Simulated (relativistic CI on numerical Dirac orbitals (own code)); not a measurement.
# Energy levels of Ts25+

Computed by Dirac-Coulomb-Breit CI, KLI orbitals optimised for each configuration, model QED (radiative potential, 1s self-energy scaled to tabulated hydrogen-like ionisation energies up to Z = 110 and extrapolated), unscaled Slater integrals (own radial code, finite nucleus).

CI space (outside the closed core [Xe] 4f14 5d10 6p6): 5f6.6s2, 5f8, 5f7.6s, 5f7.7s, 5f4.6s2.7s2, 5f6.7s2. Levels of other configurations are missing.

The lowest level is 5f6.6s2 3P_0, with 43 % of that term; Hund's rules for 5f6.6s2 give 7F with J = 0, of which the calculation keeps J, while another term leads.

| No. | Configuration | Term | J | E (eV) | % | Landé g | Lifetime (s) | jj configuration (%) |
| --- | --- | --- | --- | --- | --- | --- | --- | --- |
| 1 | 5f6.6s2 | 3P | 0 | 0.0000 | 43 |  |  | 5f5/2^6 (97) |
| 2 | 5f6.6s2 | 5D | 1 | 8.3272 | 53 | 1.497 | 8.44e-05 | 5f5/2^5 5f7/2 (96) |
| 3 | 5f6.6s2 | 7F | 2 | 12.2021 | 28 | 1.276 | 9.20e-04 | 5f5/2^5 5f7/2 (80) |
| 4 | 5f6.6s2 | 3H | 6 | 12.7880 | 20 | 1.048 |  | 5f5/2^5 5f7/2 (96) |
| 5 | 5f6.6s2 | 7F | 3 | 13.8482 | 19 | 1.176 | 1.37e-02 | 5f5/2^5 5f7/2 (83) |
| 6 | 5f6.6s2 | 5G | 4 | 15.0437 | 16 | 1.142 | 4.18e-02 | 5f5/2^5 5f7/2 (81) |
| 7 | 5f6.6s2 | 3H | 5 | 15.3366 | 16 | 1.115 | 1.13e-02 | 5f5/2^5 5f7/2 (83) |
| 8 | 5f6.6s2 | 7F | 0 | 18.2320 | 57 |  | 2.94e-05 | 5f5/2^4 5f7/2^2 (92) |
| 9 | 5f6.6s2 | 7F | 2 | 19.2643 | 25 | 1.214 | 4.43e-05 | 5f5/2^4 5f7/2^2 (81) |
| 10 | 5f6.6s2 | 5G | 6 | 20.6837 | 27 | 1.097 | 9.19e-05 | 5f5/2^4 5f7/2^2 (94) |
| 11 | 5f6.6s2 | 7F | 3 | 20.8398 | 38 | 1.161 | 8.55e-05 | 5f5/2^4 5f7/2^2 (73) |
| 12 | 5f6.6s2 | 7F | 1 | 21.7289 | 31 | 1.159 | 6.22e-05 | 5f5/2^4 5f7/2^2 (84) |
| 13 | 5f6.6s2 | 7F | 4 | 22.0359 | 35 | 1.132 | 1.12e-04 | 5f5/2^4 5f7/2^2 (72) |
| 14 | 5f6.6s2 | 5L | 7 | 22.4022 | 30 | 1.039 | 1.14e-04 | 5f5/2^4 5f7/2^2 (98) |
| 15 | 5f6.6s2 | 7F | 5 | 22.4630 | 28 | 1.109 | 1.12e-04 | 5f5/2^4 5f7/2^2 (75) |
| 16 | 5f6.6s2 | 3H | 5 | 23.5020 | 20 | 1.034 | 9.96e-05 | 5f5/2^4 5f7/2^2 (95) |
| 17 | 5f6.6s2 | 5D | 2 | 23.5183 | 28 | 1.086 | 1.38e-04 | 5f5/2^4 5f7/2^2 (92) |
| 18 | 5f6.6s2 | 3M | 10 | 23.8939 | 33 | 1.041 |  | 5f5/2^4 5f7/2^2 (98) |
| 19 | 5f6.6s2 | 3K | 8 | 24.2064 | 24 | 1.034 | 2.14e-02 | 5f5/2^4 5f7/2^2 (95) |
| 20 | 5f6.6s2 | 3F | 3 | 24.3115 | 21 | 1.039 | 2.67e-04 | 5f5/2^4 5f7/2^2 (90) |
| 21 | 5f6.6s2 | 5H | 4 | 24.4981 | 23 | 1.017 | 3.16e-04 | 5f5/2^4 5f7/2^2 (90) |
| 22 | 5f6.6s2 | 5G | 2 | 24.6419 | 28 | 1.100 | 5.71e-05 | 5f5/2^4 5f7/2^2 (91) |
| 23 | 5f6.6s2 | 3H | 6 | 25.2723 | 17 | 1.056 | 7.78e-04 | 5f5/2^4 5f7/2^2 (87) |
| 24 | 5f6.6s2 | 3M | 9 | 25.3773 | 28 | 1.047 | 3.83e-02 | 5f5/2^4 5f7/2^2 (92) |
| 25 | 5f6.6s2 | 3G | 4 | 25.4632 | 23 | 1.040 | 2.87e-04 | 5f5/2^4 5f7/2^2 (95) |
| 26 | 5f6.6s2 | 5G | 3 | 25.6659 | 20 | 1.029 | 6.45e-05 | 5f5/2^4 5f7/2^2 (90) |
| 27 | 5f6.6s2 | 3H | 5 | 25.7375 | 26 | 1.070 | 1.63e-04 | 5f5/2^4 5f7/2^2 (94) |
| 28 | 5f6.6s2 | 3I | 6 | 26.0795 | 25 | 1.070 | 1.44e-04 | 5f5/2^4 5f7/2^2 (93) |
| 29 | 5f6.6s2 | 3K | 7 | 26.4434 | 26 | 1.030 | 1.75e-03 | 5f5/2^4 5f7/2^2 (91) |
| 30 | 5f6.6s2 | 3I | 6 | 26.5286 | 19 | 1.055 | 5.06e-04 | 5f5/2^4 5f7/2^2 (95) |
| 31 | 5f6.6s2 | 3L | 8 | 26.7654 | 28 | 1.033 | 5.24e-03 | 5f5/2^4 5f7/2^2 (93) |
| 32 | 5f6.6s2 | 3H | 4 | 27.0652 | 26 | 0.972 | 8.87e-05 | 5f5/2^4 5f7/2^2 (90) |
| 33 | 5f6.6s2 | 5D | 0 | 27.9774 | 61 |  | 1.31e-04 | 5f5/2^4 5f7/2^2 (67) |
| 34 | 5f6.6s2 | 3I | 7 | 28.1060 | 22 | 1.092 | 1.44e-03 | 5f5/2^4 5f7/2^2 (84) |
| 35 | 5f6.6s2 | 3H | 5 | 28.1810 | 25 | 1.023 | 3.04e-04 | 5f5/2^4 5f7/2^2 (79) |
| 36 | 5f6.6s2 | 5G | 2 | 28.2324 | 31 | 0.917 | 3.51e-04 | 5f5/2^4 5f7/2^2 (84) |
| 37 | 5f6.6s2 | 3F | 3 | 28.4869 | 20 | 1.092 | 2.75e-04 | 5f5/2^4 5f7/2^2 (79) |
| 38 | 5f6.6s2 | 3F | 4 | 29.4151 | 30 | 1.178 | 1.70e-04 | 5f5/2^4 5f7/2^2 (78) |
| 39 | 5f6.6s2 | 3K | 8 | 29.5213 | 37 | 1.107 | 1.46e-03 | 5f5/2^4 5f7/2^2 (78) |
| 40 | 5f6.6s2 | 3F | 4 | 29.9594 | 32 | 1.150 | 1.35e-04 | 5f5/2^4 5f7/2^2 (88) |
| 41 | 5f6.6s2 | 3G | 5 | 30.2368 | 28 | 1.137 | 2.73e-04 | 5f5/2^4 5f7/2^2 (87) |
| 42 | 5f6.6s2 | 3I | 6 | 30.3419 | 21 | 1.075 | 6.44e-05 | 5f5/2^3 5f7/2^3 (56) |
| 43 | 5f6.6s2 | 3D | 1 | 30.3457 | 30 | 1.001 | 2.83e-05 | 5f5/2^3 5f7/2^3 (71) |
| 44 | 5f6.6s2 | 3F | 3 | 30.6558 | 25 | 1.144 | 3.14e-05 | 5f5/2^3 5f7/2^3 (81) |
| 45 | 5f6.6s2 | 3P | 1 | 31.2252 | 38 | 1.132 | 6.71e-05 | 5f5/2^4 5f7/2^2 (60) |

Energies count from the lowest computed level; lifetimes are radiative, by E1, M1, E2, M2 decay to levels of this space only; some are left blank where a channel outside the calculation adds to the decay or the decay crosses a small, uncertain gap. Filled j subshells are mostly left out of the jj labels.

The mean weight of the leading LS term, summed over parents, in these 45 levels is 28 %, and that of the leading jj configuration (from the same eigenvectors) 86 %, so jj coupling describes them better and the LS labels are nominal.

At this charge energies of transitions that change n are usually good to better than 1 %, and those within a shell (Δn = 0) to a few per cent. Terms inside the open d or f shell come out 10 to 20 % too wide with unscaled integrals.

LS names give the leading component of a level, which can be under half, so a name can repeat, a term be missing and a line seem to break the LS rules.

Timing: the run behind this took 1.4 s (wall time) on one thread (processor not recorded).
